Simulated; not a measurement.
Results of a calculation; reference values are marked as such.
All-electron atom: Eu2+ in [Kr] 4d10 4f7 5s1.5 5p6 6s0.5 (fractional occupations, a model configuration).

Level of theory: scalar-relativistic Kohn-Sham, PBEsol, spin-polarised, spherical densities, point nucleus; open shells are filled with parallel spins first (spin-orbit coupling, left out, can overturn this in heavy ions) (a radial shooting solver on a logarithmic mesh with Libxc functionals).

Energy parts (eV):
total: -294949.55
kinetic: 315990.51
electron-nucleus: -718107.23
Hartree: 113648.61
exchange-correlation: -6481.44

Orbitals (lengths in bohr, moments of r in powers of bohr):
orbital  occ.  eigenvalue (eV)      <r^4>
1s up       1        -48366.89  1.226e-06
1s down     1        -48366.83  1.226e-06
2s up       1        -7955.748  0.0001962
2s down     1        -7955.657  0.0001962
2p up       3        -7090.649  0.0001460
2p down     3        -7090.575  0.0001460
3s up       1        -1763.416   0.007667
3s down     1        -1761.002   0.007638
3p up       3        -1494.232   0.008029
3p down     3        -1491.831   0.007994
3d up       5        -1134.032   0.006447
3d down     5        -1132.170   0.006404
4s up       1        -364.7558     0.1910
4s down     1        -359.0381     0.1908
4p up       3        -276.2593     0.2512
4p down     3        -270.5449     0.2512
4d up       5        -153.0277     0.4046
4d down     5        -147.3011     0.4077
5s up       1         -62.3827      6.411
5s down   0.5         -58.6464      6.928
5p up       3         -40.8384      12.36
5p down     3         -37.9187      13.71
4f up       7         -20.8703      3.516
5d up       0         -15.8453      73.76
4f down     0         -15.6994      5.560
6s up     0.5         -15.3258      245.2
5d down     0         -14.2631      84.70
6s down     0         -14.1344      255.8
6p up       0         -11.0291      545.4

The highest occupied level is 6s up at -15.326 eV. The configuration is held as typed, so some empty levels lie below it. The density falls to 0.001 e/bohr^3 at r = 3.90 bohr. Spin moment in Bohr magnetons: 8. Summed over all electrons, <r^2> = 44.39 bohr^2, which gives a Langevin (diamagnetic) susceptibility term of -35.2 x 10^-6 cm^3/mol.

The run behind this took 0.31 s on one thread of AMD EPYC 7R43. The host was shared with other jobs, which can slow a run.
